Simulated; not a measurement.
Consider the formal exchange of groups at the Se–C bond: `[F][Ga]([F])[CH2][SeH]` + trifluoromethane → `FC(F)(F)[SeH]` + `[CH3][Ga]([F])[F]`.

Isolated molecules relaxed with PBE0-D4/def2-TZVP; ΔE leaves out vibrations. CCSD(T)/CBS is the MP2 limit (def2-TZVPP, def2-QZVPP) plus CCSD(T) − MP2 in def2-TZVPP, frozen cores. This one scheme is used for every species. DFT in def2-TZVPP. For Ga, Se outer-core shells are correlated without core-valence functions, which leaves a few kJ/mol of doubt a bond. Scalar relativity is left out up to krypton. One conformer a species, not always the lowest.

CCSD(T)/CBS gives +12.0 kJ/mol.

(1) Another level gave +9.0 kJ/mol. Which?
A. MP2/def2-TZVPP
B. B2PLYP/def2-TZVPP
C. PBE-QIDH/def2-TZVPP
D. r2SCANh/def2-TZVPP

Largest T1 diagnostic among the species: 0.014.

## Answers

(1) B. B2PLYP 9.0, MP2/def2-TZVPP 18.1, r2SCANh 3.1, PBE-QIDH 13.7 kJ/mol.

The D4 term adds +3.2 kJ/mol with B3LYP and +1.8 kJ/mol with PBE0; it sums over pairs of atoms, weighted by their polarisabilities, and B3LYP, whose exchange is more repulsive, gets the larger term. From PBE to PBE0 (25 % exact exchange), in def2-TZVPP and without D4, ΔE moves by +5.6 kJ/mol. Leaving LDA and LC-ωPBE aside and taking each functional with its dispersion term where it has one, the values, not all of them listed here, spread over 12.8 kJ/mol, from B97M-V to PBE-QIDH. LDA lies −4.7 kJ/mol from PBE without D4.

CCSD(T)/CBS has its own doubt, a few kJ/mol and more with outer-core shells, so smaller differences from it don't rank the levels.

B3LYP here is the variant with VWN-RPA as its local correlation; programs differ in this.

Wall times of runs on species here (5 to 8 atoms): LC-wPBE/def2-TZVPP single point (3 runs), 0.7 to 3.5 s each; B97M-V/def2-TZVPP single point (4 runs), 2.5 to 11 s each; CCSD(T)/def2-QZVPP single point, 44 s; CCSD(T)/def2-TZVPP single point (4 runs), 4.3 s to 5.2 min each. They ran on 4 threads of Arm Neoverse V2 (where recorded). Some hosts were shared with other jobs. The program was a development build.
